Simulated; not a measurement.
A set of 12 reactions (redistribution), with CCSD(T)/CBS values in kJ/mol:

```json
{"reaction": "`O[SiH]1CCO1` + `C=C[Si](N)(N)Cl` → `Cl[SiH]1CCO1` + `C=C[Si](N)(N)O`", "ΔE": "8.6"}
{"reaction": "`OC[SiH2][SiH3]` + `[F][In]([F])[SeH]` → `OC[SiH2][SeH]` + `[F][In]([F])[SiH3]`", "ΔE": "-10.3"}
{"reaction": "`CN[SiH2]OC` + `[CH3][Al]([OH])[CH2]Cl` → `CN[SiH2]CCl` + `C[O][Al]([CH3])[OH]`", "ΔE": "-23.9"}
{"reaction": "`[NH2][GaH][CH2]Cl` + `C[CH2][Al]([OH])[F]` → `C[CH2][GaH][NH2]` + `[OH][Al]([F])[CH2]Cl`", "ΔE": "-2.3"}
{"reaction": "`OB1[SiH2]C1[SiH3]` + `F[Si](F)(Cl)O[SiH2]Cl` → `[SiH3]C1B[SiH2]1` + `O[SiH](Cl)O[Si](F)(F)Cl`", "ΔE": "13.0"}
{"reaction": "`N[Si](N)(Cl)Cl` + `C[CH2][Al]([F])[SiH3]` → `CC[Si](N)(N)Cl` + `[F][Al]([SiH3])[Cl]`", "ΔE": "-73.5"}
{"reaction": "`F[CH](S)[AlH][SiH3]` + `C[SeH]` → `[CH3][AlH][SiH3]` + `FC(S)[SeH]`", "ΔE": "10.0"}
{"reaction": "`C[N]=[Mo](=[O])([OH])[F]` + `N[Si@H](Cl)O[Si@@H](N)O` → `C[N]=[Mo](=[O])([F])[Cl]` + `N[Si@H](O)O[Si@@H](N)O`", "ΔE": "-49.0"}
{"reaction": "`COBCN` + `N[SiH](F)Cl` → `COBCl` + `NC[SiH](N)F`", "ΔE": "14.2"}
{"reaction": "`[OH][Ti]([OH])([OH])[Cl]` + `CC1=CC(C(F)(F)F)=[O+][Ga-]([CH3])([CH3])[O]1` → `CC1=CC(C(F)(F)F)=[O+][Ti-]([OH])([OH])([Cl])[O]1` + `[CH3][Ga]([CH3])[OH]`", "ΔE": "48.7"}
{"reaction": "`C[N](C)[Hf]([F])([F])[F]` + `[F][Sn][F]` → `[F][Hf]([F])([F])[F]` + `C[N](C)[Sn][F]`", "ΔE": "-52.5"}
{"reaction": "`COB(C)F` + `[BH2][SnH2][OH]` → `BB(C)F` + `C[O][SnH2][OH]`", "ΔE": "133.7"}
```

Program: an electronic-structure code. Geometries: PBE0-D4/def2-TZVP. ΔE: electronic, gas phase. CBS: MP2 limit from def2 TZ/QZ plus the TZ coupled-cluster correction, frozen cores. This one scheme is used for every species. DFT in def2-TZVPP. B3LYP here is the variant with VWN-RPA as its local correlation; programs differ in this. Elements past krypton have def2 core potentials. For Ga, Hf, In, Mo, Se, Sn, Ti outer-core shells are correlated without core-valence functions, which leaves a few kJ/mol of doubt a bond. Scalar relativity is left out up to krypton. One conformer a species, not always the lowest. Close contacts that the SMILES don't draw, and that count in the energies: Cl···Al 2.60 Å in `[CH3][Al]([OH])[CH2]Cl`; Cl···Al 2.59 Å in `[OH][Al]([F])[CH2]Cl`; Al···S 2.55 Å in `F[CH](S)[AlH][SiH3]`.

(1) Give the mean, mean absolute and largest difference (level minus CCSD(T)/CBS, kJ/mol) for: PBE-D4, r2SCAN-D4, PBE, PBE0, B3LYP, HF/def2-TZVPP, MP2/def2-TZVPP, SCS-MP2/def2-TZVPP, CCSD/def2-TZVPP, CCSD(T)/def2-TZVPP, HF/def2-QZVPP, SCS-MP2/def2-QZVPP, HF/CBS(def2), CCSD/CBS(def2). (Best estimate.)

The largest T1 diagnostic in the set is 0.024, for `[OH][Ti]([OH])([OH])[Cl]` (customary mark 0.02).

CCSD(T)/CBS is a level of theory with its own doubt, and the functionals carry their triple-zeta basis error, so these figures describe this set and don't rank the functionals.

Answers

(1) The calculation gave: 
```tsv
level	mean	mean absolute	largest
PBE-D4	3.7	5.4	14.3
r2SCAN-D4	2.2	3.7	8.1
PBE	4.1	5.3	15.8
PBE0	4.3	4.6	13.4
B3LYP	2.8	4.0	11.6
HF/def2-TZVPP	3.2	6.2	26.4
MP2/def2-TZVPP	-0.1	4.0	13.1
SCS-MP2/def2-TZVPP	0.4	3.5	15.3
CCSD/def2-TZVPP	1.9	3.1	14.7
CCSD(T)/def2-TZVPP	1.4	2.7	8.5
HF/def2-QZVPP	2.9	6.0	24.9
SCS-MP2/def2-QZVPP	-0.4	2.8	10.5
HF/CBS(def2)	2.9	6.0	24.7
CCSD/CBS(def2)	0.5	1.8	6.1
```

Wall times of runs on species here (3 to 23 atoms): PBE-D4/def2-TZVPP single point (48 runs), 0.65 to 16 s each on 2 to 11 threads, plus one NVIDIA H100 GPU for 11 of the runs; PBE0-D4/def2-TZVPP single point (48 runs), 0.65 to 14 s each on 2 to 11 threads, plus one NVIDIA H100 GPU for 11 of the runs; MP2/def2-QZVPP single point (44 runs), 3.7 to 61 s each on 2 to 11 threads, plus one NVIDIA H100 GPU for 11 of the runs; CCSD(T)/def2-QZVPP single point (4 runs), 8.5 to 76 s each on 2 to 4 threads, plus one NVIDIA H100 GPU for 3 of the runs; CCSD(T)/def2-TZVPP single point (48 runs), 2.5 s to 11 min each on 2 to 11 threads, plus one NVIDIA H100 GPU for 14 of the runs; PBE0-D4/def2-TZVP vibrational analysis (31 runs), 8 s to 4.5 min each on 2 to 8 threads, plus one NVIDIA H100 GPU for 2 of the runs. They ran on various AMD EPYC, Arm Neoverse and Intel Xeon processors (where recorded). Some hosts and some GPUs were shared, so the times are rough. The program was a development build.
